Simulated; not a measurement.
A nudged elastic band was laid between two geometries of C₂H₅NSi (9 atoms, charge 0, multiplicity 1).

All numbers below come from RKS PBE0-D4/def2-SVP.

```
movable images  : 5
climbing image  : yes
spring          : 5.0 eV/Å²
optimiser       : quadratic models (default)
start path      : through a guess of the saddle point
force threshold : 0.05 eV/Å
iteration limit : 60
end points      : relaxed
```

First end point:

```xyz
9
Properties=species:S:1:pos:R:3
C -0.065 1.048 -0.699
C -0.249 -0.200 0.065
Si -0.745 -2.041 0.360
N 0.039 -0.467 1.275
H 0.581 0.846 -1.568
H -1.036 1.367 -1.109
H 0.368 1.865 -0.099
H 0.607 -2.563 -0.177
H 0.501 0.144 1.952
```

Last end point:

```xyz
9
Properties=species:S:1:pos:R:3
C 0.218 1.582 -0.473
C -0.291 0.344 -0.517
Si -0.648 -2.303 0.284
N 0.020 -0.694 0.351
H -0.090 2.330 -1.204
H -1.025 0.070 -1.285
H 0.950 1.879 0.284
H 0.166 -2.774 1.498
H 0.700 -0.434 1.062
```

Task: What changes between the two ends?

Result: Bonds broken: C1–H6, C2–Si3. Bonds formed: C2–H6.

Task: What energy profile does the band end with?

Result: The forces met the threshold. The highest image is number 3 of 0 to 6, 2.19 eV above the first end and 2.98 eV above the last; the last end lies 0.78 eV below the first. Neighbouring images differ by up to 1.4 eV, so the band resolves the path poorly. A vibrational analysis at the climbing image gives one clearly imaginary mode, 1363i cm⁻¹: a first-order saddle point. The orbitals stay closed-shell, which can raise the energy where a bond breaks towards radicals; this wasn't checked here.

```csv
image,path coordinate (Å),energy (eV),C1–H6 (Å),C2–Si3 (Å),C2–H6 (Å)
0,0.00,0.00,1.10,1.93,2.11
1,1.33,0.37,1.11,2.07,2.10
2,2.66,1.27,1.11,2.50,2.01
3,4.00,2.19,1.32,2.72,1.30
4,4.48,0.96,1.72,2.81,1.11
5,4.97,-0.45,2.00,2.84,1.09
6,5.45,-0.78,2.12,2.79,1.10
```

Task: What is the geometry of the highest image?

Result: 
```xyz
9
Properties=species:S:1:pos:R:3
C 0.130 1.379 -0.684
C -0.285 0.050 -0.735
Si -0.543 -2.400 0.406
N 0.088 -0.768 0.300
H -0.092 2.037 -1.532
H -1.131 1.012 -0.520
H 0.804 1.797 0.094
H 0.256 -2.698 1.694
H 0.774 -0.409 0.978
```

Time of the run: 96 s on 2 threads of Intel(R) Xeon(R) 6975P-C (Granite Rapids) (shared host), peak memory 0.18 GiB.
